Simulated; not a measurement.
Someone proposes this structure and relaxes it. Al(Me)(OSiH3) (intended: SMILES [CH3][Al][O][SiH3]), torsions set: O6-Al1-C2-H3 = 0 deg.

```xyz
10

Al     0.0910    -0.0106     1.1348
C     -1.4533     1.1718     1.7415
H     -1.9836     1.5261     0.8526
H     -1.1686     2.0482     2.3281
H     -2.1715     0.5979     2.3359
O      0.7279    -0.5556    -0.3331
Si     1.3656    -1.0908    -1.7441
H      0.2915    -1.7692    -2.4685
H      2.4496    -2.0055    -1.3866
H      1.8517     0.0881    -2.4607
```
Charge 0, spin multiplicity 2.

Method: PBE0/def2-TZVP, unrestricted as run.

After 52 energy evaluations the energy has fallen by 6.16 kcal/mol and the intended bonds are there. The end point (C1): minimum. The set torsions now read 59°.

Final geometry:
```xyz
10

Al    -0.0945    -0.3680     1.2982
C     -1.4120     1.0501     1.6518
H     -2.2819     0.9008     1.0040
H     -0.9699     2.0200     1.4019
H     -1.7456     1.0718     2.6901
O      0.4970    -0.4834    -0.2878
Si     1.3092    -0.9406    -1.6194
H      0.3571    -1.4096    -2.6616
H      2.2569    -2.0477    -1.3144
H      2.0840     0.2070    -2.1628
```

At the end point <S²> = 0.75. Bonds are judged by distance (1.2 times the sum of covalent radii, 1.32 for bridging hydrogen, 1.5 where pieces are held stiffly; atoms across a flat four-ring of two O, N, S or halogen bridges, and doubly bridged s-block atoms, are not joined).
